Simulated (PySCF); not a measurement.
H₇Si₃, charge +1, singlet, geometry from GFN2-xTB (a state made from the parent by changing its charge); M062X/6-31G* in PySCF.

The PySCF input:
```python
from pyscf import gto, scf, dft

mol = gto.M(
    atom='''
Si    2.242869    0.316408    0.202239
Si    0.026548   -0.325475   -0.384183
Si   -2.268152   -0.006400    0.164848
H     2.923302   -0.889503    0.682845
H     2.112986    1.321617    1.261227
H     2.872881    0.874492   -0.997670
H     0.103709   -1.270323   -1.513422
H    -2.898154   -1.326415    0.263387
H    -2.844484    0.809533   -0.907589
H    -2.287945    0.697143    1.450565
''',
    basis='6-31g*',
    charge=1,
    spin=0,
    verbose=4,
)

mf = dft.RKS(mol)
mf.xc = 'm062x'
mf.diis_space = 2
mf.kernel()
```

It wrote (shortened):

```
PySCF version 2.14.0

[INPUT] verbose = 4
[INPUT] num. atoms = 10
[INPUT] num. electrons = 48
[INPUT] charge = 1
[INPUT] spin (= nelec alpha-beta = 2S) = 0
[INPUT] symmetry False subgroup None
[INPUT] Mole.unit = angstrom
[INPUT] Symbol           X                Y                Z      unit          X                Y                Z       unit  Magmom
[INPUT]  1 Si     2.242869000000   0.316408000000   0.202239000000 AA    4.238408143277   0.597924463621   0.382176321706 Bohr   0.0
[INPUT]  2 Si     0.026548000000  -0.325475000000  -0.384183000000 AA    0.050168449155  -0.615058610393  -0.726000651714 Bohr   0.0
[INPUT]  3 Si    -2.268152000000  -0.006400000000   0.164848000000 AA   -4.286186088884  -0.012094247197   0.311517572182 Bohr   0.0
[INPUT]  4 H      2.923302000000  -0.889503000000   0.682845000000 AA    5.524240159393  -1.680917056979   1.290390035529 Bohr   0.0
[INPUT]  5 H      2.112986000000   1.321617000000   1.261227000000 AA    3.992964845040   2.497494171569   2.383373610907 Bohr   0.0
[INPUT]  6 H      2.872881000000   0.874492000000  -0.997670000000 AA    5.428958278467   1.652550378123  -1.885323062695 Bohr   0.0
[INPUT]  7 H      0.103709000000  -1.270323000000  -1.513422000000 AA    0.195981606653  -2.400562559736  -2.859953090892 Bohr   0.0
[INPUT]  8 H     -2.898154000000  -1.326415000000   0.263387000000 AA   -5.476717326813  -2.506561077515   0.497729294771 Bohr   0.0
[INPUT]  9 H     -2.844484000000   0.809533000000  -0.907589000000 AA   -5.375295725707   1.529795658798  -1.715094643668 Bohr   0.0
[INPUT] 10 H     -2.287945000000   0.697143000000   1.450565000000 AA   -4.323589438068   1.317409339658   2.741170575880 Bohr   0.0

nuclear repulsion = 175.969312091869
number of shells = 38
number of NR pGTOs = 181
number of NR cGTOs = 68
basis = 6-31g*
ecp = {}

******** <class 'pyscf.dft.rks.RKS'> ********
method = RKS
initial guess = minao
damping factor = 0
level_shift factor = 0
DIIS = <class 'pyscf.scf.diis.CDIIS'>
diis_start_cycle = 1
diis_space = 2
diis_damp = 0
SCF conv_tol = 1e-09
SCF conv_tol_grad = None
SCF max_cycles = 50
direct_scf = True
direct_scf_tol = 1e-13
XC library pyscf.dft.libxc version 7.1.2
    S. Lehtola, C. Steigemann, M. J. T. Oliveira, and M. A. L. Marques,  SoftwareX 7, 1–5 (2018)
XC functionals = m062x
    Y. Zhao and D. G. Truhlar,  Theor. Chem. Acc. 120, 215 (2008)
    Y. Zhao and D. G. Truhlar,  Theor. Chem. Acc. 120, 215 (2008)
radial grids:
    Treutler-Ahlrichs [JCP 102, 346 (1995); DOI:10.1063/1.469408] (M4) radial grids

becke partition: Becke, JCP 88, 2547 (1988); DOI:10.1063/1.454033
pruning grids: <function nwchem_prune>
grids dens level: 3
symmetrized grids: False
atomic radii adjust function: <function treutler_atomic_radii_adjust>
small_rho_cutoff = 0
Set gradient conv threshold to 3.16228e-05
Initial guess from minao.
tot grids = 126200
init E= -872.207734845045
  HOMO = -0.294300506018391  LUMO = -0.141471462818061  gap/eV = 4.15869
cycle= 1 E= -872.155478675852  delta_E= 0.0523  |g|= 0.294  |ddm|= 2.45
  HOMO = -0.592234006782172  LUMO = -0.370693043490205  gap/eV = 6.02844
cycle= 2 E= -872.191461878332  delta_E= -0.036  |g|= 0.149  |ddm|= 0.817
  HOMO = -0.535203485680024  LUMO = -0.299200683561042  gap/eV = 6.42196
cycle= 3 E= -872.202148750861  delta_E= -0.0107  |g|= 0.0225  |ddm|= 0.299
  HOMO = -0.53592508959775  LUMO = -0.300030945002686  gap/eV = 6.41901
cycle= 4 E= -872.202416993249  delta_E= -0.000268  |g|= 0.00547  |ddm|= 0.0489
  HOMO = -0.537033901311387  LUMO = -0.300005476903363  gap/eV = 6.44987
cycle= 5 E= -872.202434218048  delta_E= -1.72e-05  |g|= 0.00177  |ddm|= 0.0153
  HOMO = -0.536890447572885  LUMO = -0.300094399974231  gap/eV = 6.44355
cycle= 6 E= -872.202436107733  delta_E= -1.89e-06  |g|= 0.000607  |ddm|= 0.0042
  HOMO = -0.536886743940712  LUMO = -0.299976593047876  gap/eV = 6.44665
cycle= 7 E= -872.202436341267  delta_E= -2.34e-07  |g|= 0.000165  |ddm|= 0.00154
  HOMO = -0.536918360744447  LUMO = -0.300014893077954  gap/eV = 6.44647
cycle= 8 E= -872.20243636633  delta_E= -2.51e-08  |g|= 6.11e-05  |ddm|= 0.000514
  HOMO = -0.536904417037913  LUMO = -0.299989654113632  gap/eV = 6.44678
cycle= 9 E= -872.202436369274  delta_E= -2.94e-09  |g|= 2.67e-05  |ddm|= 0.000185
  HOMO = -0.536910487989679  LUMO = -0.299997951623483  gap/eV = 6.44672
cycle= 10 E= -872.202436369742  delta_E= -4.68e-10  |g|= 7.34e-06  |ddm|= 6.3e-05
  HOMO = -0.536908945192557  LUMO = -0.299995264628701  gap/eV = 6.44675
Extra cycle  E= -872.202436369799  delta_E= -5.68e-11  |g|= 3.28e-06  |ddm|= 2.58e-05
converged SCF energy = -872.202436369799
```
